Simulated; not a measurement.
Tc IV, 40 electrons, occupied as [Ar] 3d10 4s1.5 4p6 4d4 5p0.5 (fractional occupations, a model configuration).

Calculated with a radial shooting solver on a logarithmic mesh with Libxc functionals: Dirac Kohn-Sham, LDA (Slater exchange, Perdew-Zunger correlation), spin-unpolarised, spherical densities, point nucleus; open shells fill j = l - 1/2 first.

Energy parts (eV):
part                       energy
total                 -116424.156
kinetic                120905.971
electron-nucleus      -280073.876
Hartree                 46088.746
exchange-correlation    -3344.997

Orbitals (lengths in bohr, moments of r in powers of bohr):
\begin{tabular}{lrrrrr}
orbital & occ. & eigenvalue (eV) & <1/r> & <r^2> & <r^4> \\ \hline
1s1/2 & 2 & -20866.52 & 44.66 & 0.001589 & 6.542e-06 \\
2s1/2 & 2 & -3008.188 & 10.19 & 0.02637 & 0.001200 \\
2p1/2 & 2 & -2778.625 & 10.17 & 0.01985 & 0.0007926 \\
2p3/2 & 4 & -2660.560 & 9.664 & 0.02121 & 0.0008922 \\
3s1/2 & 2 & -553.0908 & 3.503 & 0.1982 & 0.06076 \\
3p1/2 & 2 & -464.8007 & 3.407 & 0.1953 & 0.06214 \\
3p3/2 & 4 & -445.0266 & 3.283 & 0.2053 & 0.06854 \\
3d3/2 & 4 & -288.2262 & 3.103 & 0.1892 & 0.06882 \\
3d5/2 & 6 & -284.4192 & 3.071 & 0.1924 & 0.07103 \\
4s1/2 & 1.5 & -107.5099 & 1.318 & 1.235 & 2.281 \\
4p1/2 & 2 & -81.1787 & 1.204 & 1.452 & 3.271 \\
4p3/2 & 4 & -78.0466 & 1.168 & 1.524 & 3.604 \\
4d3/2 & 4 & -38.4411 & 0.8964 & 2.549 & 11.27 \\
4d5/2 & 0 & -38.0679 & 0.8884 & 2.590 & 11.62 \\
5p1/2 & 0.5 & -23.1846 & 0.4481 & 9.460 & 129.3 \\
5p3/2 & 0 & -22.6938 & 0.4388 & 9.820 & 139.0 \\
\end{tabular}

The highest occupied level is 5p1/2 at -23.185 eV. The configuration is held as typed, so some empty levels lie below it. The density falls to 0.001 e/bohr^3 at r = 3.67 bohr. Summed over all electrons, <r^2> = 29.48 bohr^2, which gives a Langevin (diamagnetic) susceptibility term of -23.3 x 10^-6 cm^3/mol.

The run behind this took 0.11 s on one thread of Arm Neoverse V2. The host was shared, so the time is rough.
